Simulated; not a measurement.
`[CH3][GeH]1[CH]=[N]1` → `[GeH3][CH]1C=N1`  (isomerisation)

Calculated with an electronic-structure code (gas phase, PBE0-D4/def2-TZVP geometries, no zero-point term in ΔE). CBS: MP2 limit from def2 TZ/QZ plus the TZ coupled-cluster correction, frozen cores. Functionals use def2-TZVPP. B3LYP here is the variant with VWN-RPA as its local correlation; programs differ in this. For Ge outer-core shells are correlated without core-valence functions, which leaves a few kJ/mol of doubt a bond. Scalar relativity is left out up to krypton.

`[CH3][GeH]1[CH]=[N]1`:

Z-matrix (Å, degrees):
```
C
Ge 1 1.940
H 1 1.090 2 110.1
H 1 1.090 2 108.5 3 -119.5
H 1 1.090 2 110.8 3 120.8
C 2 1.886 1 121.3 3 118.2
N 2 1.978 1 110.8 3 77.7
H 2 1.528 1 118.6 3 -49.6
H 6 1.093 2 151.9 1 95.3
```

`[GeH3][CH]1C=N1`:

Z-matrix (Å, degrees):
```
Ge
C 1 1.951
H 1 1.538 2 110.4
H 1 1.537 2 108.6 3 120.4
H 1 1.540 2 109.9 3 -119.8
C 2 1.448 1 123.4 3 -135.3
N 2 1.550 1 118.7 3 -77.8
H 2 1.090 1 116.4 3 64.3
H 6 1.083 2 150.9 1 -79.1
```

**Question.** Is it downhill or uphill in electronic energy at CCSD(T)/CBS, and by how much? (Estimate.)

**Answer.** Computed: Uphill: ΔE = +89.7 kJ/mol.

**Question.** What do these levels give: LDA (SPW92), PBE-D4, r2SCANh-D4, CAM-B3LYP-D4, B2PLYP, BLYP, PBE0, B3LYP, LC-ωPBE, MP2/def2-SVP, CCSD/def2-SVP, MP2/def2-QZVPP? (Best estimate.)

**Answer.** The program gave: LDA (SPW92) 83.2, PBE-D4 85.6, r2SCANh-D4 86.3, CAM-B3LYP-D4 75.2, B2PLYP 86.5, BLYP 89.0, PBE0 80.2, B3LYP 84.0, LC-ωPBE 63.2, MP2/def2-SVP 63.5, CCSD/def2-SVP 57.5, MP2/def2-QZVPP 90.1 kJ/mol.

Largest T1 diagnostic among the species: 0.015.

From PBE to PBE0 (25 % exact exchange), in def2-TZVPP and without D4, ΔE moves by −5.6 kJ/mol. At CCSD(T), def2-SVP lies −27.8 kJ/mol from the extrapolated value and def2-TZVPP −5.6 kJ/mol. In def2-TZVPP, CCSD(T) changes the Hartree–Fock value by +23.4 kJ/mol (the triples alone add +5.7 kJ/mol) and MP2 changes it by +26.1 kJ/mol.

Wall-clock times of runs on species here (9 atoms): PBE-D4/def2-TZVPP single point (2 runs), 2.9 to 3.5 s each; PBE0-D4/def2-TZVPP single point (2 runs), 3.2 to 3.9 s each; B3LYP-D4/def2-TZVPP single point (2 runs), 4.8 to 6 s each; CCSD(T)/def2-SVP single point (2 runs), 6 to 8 s each; PBE0-D4/def2-TZVP relaxation (2 runs), 54 to 76 s each; PBE0-D4/def2-TZVP vibrational analysis (2 runs), 2.5 to 3 min each. They ran on 2 threads of Arm Neoverse V1 or Intel Xeon Platinum 8375C. The hosts were shared, and the program was a development build.
